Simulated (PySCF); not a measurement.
The aim was a calculation of C$_{2}$H$_{7}$Al, charge +1, doublet, at a GFN2-xTB geometry (such geometries of metal compounds can be far from the true shape) (a state made from the parent by changing its charge; the spin is typed, not shown lowest) with CAMB3LYP/6-31G, TDA (PySCF).

PySCF was given this input:
```python
from pyscf import gto, scf, dft, tdscf

mol = gto.Mole()
mol.atom = '''
    Al    0.215750   -0.058623   -0.174075
    C    -0.491612   -1.822315    0.463566
    H     0.095499   -2.581909   -0.080292
    H    -1.557255   -1.946942    0.232044
    H    -0.342761   -1.950567    1.543594
    C     0.062029    1.939041   -0.116963
    H     0.903838    2.310370   -0.726008
    H     0.147880    2.329896    0.905089
    H    -0.884248    2.283969   -0.553600
    H     1.409788   -0.383066   -1.137467
'''
mol.basis = '6-31g'
mol.charge = 1
mol.spin = 1
mol.verbose = 4
mol.build()

mf = dft.UKS(mol)
mf.xc = 'camb3lyp'
mf.kernel()
td = mf.TDDFT_TDA()
td.nstates = 5
td.kernel()
td.analyze()
```

Output, abridged:

```
DIIS = <class 'pyscf.scf.diis.CDIIS'>
diis_start_cycle = 1
diis_space = 8
diis_damp = 0
SCF conv_tol = 1e-09
SCF conv_tol_grad = None
SCF max_cycles = 50
direct_scf = True
direct_scf_tol = 1e-13
number electrons alpha = 16  beta = 15
XC library pyscf.dft.libxc version 7.1.2
    S. Lehtola, C. Steigemann, M. J. T. Oliveira, and M. A. L. Marques,  SoftwareX 7, 1–5 (2018)
XC functionals = camb3lyp
    T. Yanai, D. P. Tew, and N. C. Handy,  Chem. Phys. Lett. 393, 51 (2004)
radial grids:
    Treutler-Ahlrichs [JCP 102, 346 (1995); DOI:10.1063/1.469408] (M4) radial grids

becke partition: Becke, JCP 88, 2547 (1988); DOI:10.1063/1.454033
pruning grids: <function nwchem_prune>
grids dens level: 3
symmetrized grids: False
atomic radii adjust function: <function treutler_atomic_radii_adjust>
small_rho_cutoff = 0
Set gradient conv threshold to 3.16228e-05
tot grids = 116072
init E= -322.557966074054

cycle= 1 E= -322.342661164625  delta_E= 0.215  |g|= 0.212  |ddm|= 1.69
cycle= 2 E= -322.365355478543  delta_E= -0.0227  |g|= 0.157  |ddm|= 0.498
cycle= 3 E= -322.380818679625  delta_E= -0.0155  |g|= 0.0298  |ddm|= 0.161
cycle= 4 E= -322.381558954672  delta_E= -0.00074  |g|= 0.00732  |ddm|= 0.0402
cycle= 5 E= -322.381670398478  delta_E= -0.000111  |g|= 0.00275  |ddm|= 0.0205
cycle= 6 E= -322.381698322063  delta_E= -2.79e-05  |g|= 0.000687  |ddm|= 0.0122
cycle= 7 E= -322.381700121128  delta_E= -1.8e-06  |g|= 0.000166  |ddm|= 0.00325
cycle= 8 E= -322.381700208494  delta_E= -8.74e-08  |g|= 3.96e-05  |ddm|= 0.000717
cycle= 9 E= -322.381700213264  delta_E= -4.77e-09  |g|= 1.02e-05  |ddm|= 0.000182
cycle= 10 E= -322.381700213565  delta_E= -3e-10  |g|= 3.23e-06  |ddm|= 3.34e-05
Extra cycle  E= -322.381700213589  delta_E= -2.38e-11  |g|= 1.56e-06  |ddm|= 7.18e-06
converged SCF energy = -322.381700213589  <S^2> = 0.76052106  2S+1 = 2.0104935
Traceback (most recent call last):
  File "input.py", line 25, in <module>
  File "site-packages/pyscf/scf/hf.py", line 1813, in __getattr__
AttributeError: 'UKS' object has no attribute 'TDDFT_TDA'
```

Task: Find the mistake and give the fix.

Result: The class name is misspelt. The run stops with an error: `AttributeError: 'UKS' object has no attribute 'TDDFT_TDA'`. Mend: TDA.
```diff
 mf.kernel()
-td = mf.TDDFT_TDA()
+td = mf.TDA()
 td.nstates = 5
```
The mended run converges to -322.38170 Eh.
